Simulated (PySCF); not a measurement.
Delta-SCF ions had no search for a lower state. Excitations are Tamm–Dancoff values on a coarser integration grid.

Cartesian coordinates (Å):
```xyz
22

P     -1.0509     1.7390     0.9542
P      0.6849     2.0702    -0.5331
B     -0.5486    -1.3560     0.4355
B      1.0095    -0.7109     1.0198
B     -1.0941     1.0936    -1.0333
B      0.8900     1.0299     1.2680
B     -0.5146    -0.0669     1.6534
B      0.7848    -1.1016    -0.7071
B     -0.8787    -0.6503    -1.1703
B      0.4835     0.3906    -1.6177
B      1.6814     0.3521    -0.2282
B     -1.7125    -0.0284     0.2640
H     -0.9398    -2.4474     0.7425
H      1.7443    -1.3271     1.7402
H     -1.8099     1.7680    -1.7185
H      1.4802     1.6623     2.0977
H     -0.8637    -0.1844     2.7959
H      1.3679    -2.0071    -1.2348
H     -1.4992    -1.2229    -2.0220
H      0.8247     0.5909    -2.7510
H      2.8577     0.5256    -0.3928
H     -2.8968    -0.1192     0.4378
```
Charge 0, multiplicity 1.

Problem. What HOMO, S1 excitation (TDA), vertical electron affinity (Delta-SCF), vertical ionisation energy (Delta-SCF), dipole moment, T1 excitation (TDA), HOMO–LUMO gap and S1–T1 gap (TDA) does PySCF with PBE-D3(BJ)/def2-SVPD // PBE0-D3(BJ)/def2-SVP give?

Solution. 
```json
{
 "HOMO": "-7.48 eV",
 "S1 excitation (TDA)": "4.86 eV",
 "vertical electron affinity (Delta-SCF)": "0.51 eV",
 "vertical ionisation energy (Delta-SCF)": "9.82 eV",
 "dipole_moment": "2.69 D",
 "T1 excitation (TDA)": "4.48 eV",
 "HOMO–LUMO gap": "4.69 eV",
 "S1–T1 gap (TDA)": "0.38 eV"
}
```
